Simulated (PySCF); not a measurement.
Input and output of an EPR job on `C/[C]=C/C=C(/F)C(C)=O` [radical].

Level of theory: PySCF 2.14.0, UKS B3LYP, pcH-1 on C F H O, non-relativistic, mean-field spin-orbit, GIAO.

Input of the driver that calls PySCF (job settings, then Cartesian coordinates in Å):

```
{"job": {"kind": "epr", "basis": "pcH-1"}, "charge": 0, "multiplicity": 2}
C      3.6637    -0.7333     0.3107
C      2.4367    -0.0505     0.6692
C      1.1548    -0.0612     0.3896
C      0.1876     0.8105     0.9905
C     -1.1326     0.7925     0.7211
F     -1.9186     1.6844     1.3852
C     -1.8603    -0.0902    -0.1965
C     -3.3537     0.0941    -0.2002
O     -1.2964    -0.9123    -0.8932
H      4.0764    -1.2365     1.1863
H      3.5033    -1.4806    -0.4764
H      4.4036    -0.0137    -0.0425
H      0.7352    -0.7625    -0.3425
H      0.5447     1.5292     1.7170
H     -3.7449    -0.0679     0.8027
H     -3.5967     1.1155    -0.4872
H     -3.8100    -0.6055    -0.8943
```

The driver printed:

```
UKS, coarse grid
  cycle   1  E = -446.36389782  |g| = 6.98e-01
  cycle   2  E = -445.65211335  |g| = 1.50e+00
  cycle   3  E = -446.52534113  |g| = 2.28e-01
  cycle   4  E = -446.54533546  |g| = 9.24e-02
  cycle   5  E = -446.54802674  |g| = 4.19e-02
  cycle   6  E = -446.54890163  |g| = 1.23e-02
  cycle   7  E = -446.54899330  |g| = 5.20e-03
  cycle   8  E = -446.54901868  |g| = 2.06e-03
  cycle   9  E = -446.54903330  |g| = 1.38e-03
  cycle  10  E = -446.54903916  |g| = 8.39e-04
UKS, final grid
  cycle   1  E = -446.54901279  |g| = 1.16e-03
  cycle   2  E = -446.54901204  |g| = 2.14e-03
  cycle   3  E = -446.54901438  |g| = 3.14e-04
  cycle   4  E = -446.54901475  |g| = 3.29e-04
  cycle   5  E = -446.54901513  |g| = 1.87e-04
  cycle   6  E = -446.54901516  |g| = 2.10e-05
  cycle   7  E = -446.54901516  |g| = 1.09e-05
E = -446.54901516 Eh   <S^2> = 0.7647 (exact 0.7500)
g shifts (ppm)      1          2          3
  rmc          -147       -147       -147
  gc             21          0         20
  oz_so       -1265       -160        613
  total       -1391       -307        486
hyperfine (MHz)  atom isotope    a_iso     a_fc   dipolar eigenvalues
    0   13C      17.52      17.52     -4.81     -4.54      9.35
    1   13C     270.28     270.28    -84.43    -58.17    142.60
    2   13C     -12.23     -12.23    -18.85      0.77     18.09
    3   13C      67.35      67.35     -5.71      2.69      3.02
    4   13C      -2.02      -2.02     -9.58      4.07      5.51
    5   19F      -3.92      -3.92    -29.87     11.27     18.59
    6   13C       1.65       1.65     -0.39     -0.22      0.61
    7   13C       0.84       0.84     -0.15     -0.08      0.24
    8   17O      -5.61      -5.61     -5.52     -0.66      6.17
    9    1H      26.29      26.29     -6.91     -5.41     12.32
   10    1H     142.88     142.88     -5.83     -1.81      7.65
   11    1H      33.89      33.89     -6.98     -5.59     12.57
   12    1H     169.18     169.18     -5.71     -0.94      6.65
   13    1H      -4.88      -4.88     -5.08     -2.47      7.55
   14    1H      -0.30      -0.30     -0.24     -0.19      0.43
   15    1H      -0.38      -0.38     -0.22     -0.19      0.41
   16    1H       0.16       0.16     -0.27     -0.25      0.52
```

The program numbers atoms from 0. The g shifts stand along the tensor's principal axes 1 to 3: rmc is the relativistic mass correction, gc the gauge correction, oz_so the orbital-Zeeman/spin–orbit term. a_fc is the Fermi-contact part of a_iso, which also holds a spin–orbit part where one was computed. The run used 305 basis functions and 17 SCF iterations in all.

Hardware: one thread, Arm Neoverse V1 (aarch64), shared host with 32 logical CPUs at a one-minute load of 46. Cost: 2.0 min of wall time (with the writing of density and orbital grids), 1.1 GiB resident at most.

Q: Where does the spin sit (Mulliken spin populations, atoms from 0)?

A: 1 C +1.02, 2 C -0.15, 10 H +0.07, 12 H +0.07, 3 C +0.07, 4 C -0.05, 0 C -0.05, 11 H +0.01. Over all atoms they add up to 1.

Isolated species at its GFN2-xTB geometry (one conformer only).
Labels such as C1 count atoms from 1, the log's own numbers from 0.
